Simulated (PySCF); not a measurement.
## A survey of 19F NMR shifts

Computed data (PySCF 2.14.0 with density-fitted response routines): NMR shieldings at PBE0/pcSseg-1/GIAO, GFN2-xTB structure. Relativity neglected, fast rotation and ring inversion assumed for equivalent nuclei, one computed conformer, no solvent model.

Shieldings were converted by a linear fit to measured shifts: 19F: δ = 146.13 − 0.903σ +14.6 on sp3 carbon (rms 6.0 ppm, 223 shifts, 7.0 ppm with the 5 outliers that the fit left out vs CFCl3, solution or neat liquid). Occasional misses reach two or three times the rms, and more in compound classes unlike the fitted ones.

(1) Give the 19F shifts of `C=C1C=C/C1=C(F)/C=C/F`, `FC(F)(F)C(F)(F)c1cnsn1`.

(2) Order these by 19F shift, lowest first.
A. CO[C@@]1(C)C[C@@]1(F)C(=O)Cl
B. FC(F)(F)CC(F)(F)F
C. CC(C)/C(F)=P/N(C)C

Results:

(1) 
```csv
compound,environment,δ (ppm)
[CH2:1]=[C:2]1[CH:3]=[CH:4]/[C:5]1=[C:6]([F:7])/[CH:8]=[CH:9]/[F:10],F10: vinylic fluorine,-118.7
[CH2:1]=[C:2]1[CH:3]=[CH:4]/[C:5]1=[C:6]([F:7])/[CH:8]=[CH:9]/[F:10],F7: vinylic fluorine,-134.6
[F:1][C:2]([F:3])([F:4])[C:5]([F:6])([F:7])[c:8]1[cH:9][n:10][s:11][n:12]1,F1/3/4: fluorine of a CF3 group (×3),-77.1
[F:1][C:2]([F:3])([F:4])[C:5]([F:6])([F:7])[c:8]1[cH:9][n:10][s:11][n:12]1,F6/7: fluorine of a CF2 group (×2),-102.3
```

(2) A (-175.8 ppm, fluorine on an sp3 carbon), C (-82.8 ppm, fluorine bonded to C), B (-64.5 ppm, fluorine of a CF3 group).

Time and hardware: 5 timed runs behind this (PBE0/pcSseg-1 NMR shielding; inputs of 11 to 22 atoms) took 18 to 97 s of wall time each (median 50 s), on one thread of various Arm Neoverse processors (where recorded). Some hosts were shared, so the times are rough.
